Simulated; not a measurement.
Reactions of C$_{3}$H$_{7}$NTe, SMILES `CC=NC[TeH]`.

Gas-phase electronic energies from the program, PBE0-D4/def2-TZVP geometries. CCSD(T)/CBS is the MP2 limit (def2-TZVPP, def2-QZVPP) plus CCSD(T) − MP2 in def2-TZVPP, frozen cores. This one scheme is used for every species. Double bonds are as drawn, so ΔE can hold a change between cis and trans. Elements past krypton have def2 core potentials. For Ge, Sb, Te outer-core shells are correlated without core-valence functions, which leaves a few kJ/mol of doubt a bond. Scalar relativity is left out up to krypton. One conformer a species, not always the lowest.

| reaction | CCSD(T)/CBS(def2) (kJ/mol) |
| --- | --- |
| `C/C=N\C[TeH]` + `O[SiH2]F` → `O[SiH](F)[TeH]` + `C/C=N/C` | -98 |
| `C/C=N\C[TeH]` + `[SbH3]` → `[SbH2][TeH]` + `C/C=N/C` | -123 |
| `C/C=N\C[TeH]` + GeH₄ → `[GeH3][TeH]` + `C/C=N/C` | -104 |
| `C/C=N\C[TeH]` + `NB(N)O` → `COB(N)N` + `C=NC[TeH]` | 66 |
| `C/C=N\C[TeH]` + `N[SiH2]CF` → `N[SiH2]C(F)[TeH]` + `C/C=N/C` | -21 |
| `C/C=N\C[TeH]` + `[SiH3][SiH3]` → `[SiH3][SiH2]C[TeH]` + `CC=N` | ? |
| `C/C=N\C[TeH]` + `C1=NC1` → `[TeH]C1=NC1` + `C/C=N/C` | -30 |
| `C/C=N\C[TeH]` + `C[SiH2]O` → `O[SiH2]C[TeH]` + `C/C=N/C` | ? |

Question: Fill in the missing values. (Estimate.)

Answer: Computed: `C/C=N\C[TeH]` + `[SiH3][SiH3]` → `[SiH3][SiH2]C[TeH]` + `CC=N`: -66.3 kJ/mol; `C/C=N\C[TeH]` + `C[SiH2]O` → `O[SiH2]C[TeH]` + `C/C=N/C`: -16.9 kJ/mol.

Largest T1 diagnostic: 0.014, for `[SbH3]`.

Wall-clock times of runs on species here (4 to 12 atoms): PBE0-D4/def2-TZVPP single point (20 runs), 0.35 to 21 s each on 2 to 4 threads; CCSD(T)/def2-TZVPP single point (20 runs), 2.8 s to 15 min each on 2 to 4 threads, plus one NVIDIA H100 GPU for one of the runs. They ran on various AMD EPYC, Arm Neoverse and Intel Xeon processors (where recorded). Some hosts and some GPUs were shared, and the program was a development build.
